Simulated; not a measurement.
**Ligand exchange: InH2(CH3) + C4H10S → InH2(SH) + C5H12**

Gas-phase species: InH2(CH3), singlet; C4H10S (1-butanethiol) `CCCCS`, singlet; InH2(SH), singlet; C5H12 `CCCCC`, singlet. The partners trade CH3 for SH: In–CH3 and C–SH bonds give way to In–SH and C–CH3.

Shapes, held fixed at every level: PBE0-D4/def2-TZVP. Flexible molecules stand in one conformer, not always the lowest. Programs: an electronic-structure code. Electronic energies: no zero-point or thermal term.

Problem. Estimate ΔE of this reaction.

Solution. The highest level, CCSD(T)/def2-TZVPP, gives ΔE = -126.0 kJ/mol; the levels span -139.8 to -125.5. The column of differences is taken from that level and isn't an error. No measured value is set beside it here. For atoms past krypton def2 sets carry core potentials with scalar relativity. Outer-core shells of In are correlated, in sets that cover them unevenly.

```
              level                    kind  ΔE (kJ/mol)  less CCSD(T)/def2-TZVPP
      HF/def2-TZVPP            Hartree–Fock       -137.7                    -11.7
BHLYP-D4/def2-TZVPP           global hybrid       -133.7                     -7.7
 wB97X-V/def2-TZVPP  range-separated hybrid       -126.7                     -0.7
  B2PLYP/def2-TZVPP           double hybrid       -128.0                     -2.0
       MP2/def2-SVP     perturbation theory       -139.8                    -13.8
     MP2/def2-TZVPP     perturbation theory       -125.5                     +0.5
    CCSD/def2-TZVPP   coupled cluster or CI       -127.4                     -1.4
 CCSD(T)/def2-TZVPP   coupled cluster or CI       -126.0                      0.0
```

Run times: 22 timed runs behind this (inputs of 5 to 17 atoms) took 0.95 s to 18 min of wall time each (median 8.8 s), on 2 to 4 threads of AMD EPYC 7R13 or Arm Neoverse V1 (where recorded), plus one NVIDIA H100 GPU for 5 of the runs. Some hosts and some GPUs were shared, so the times are rough. The program was a development build.
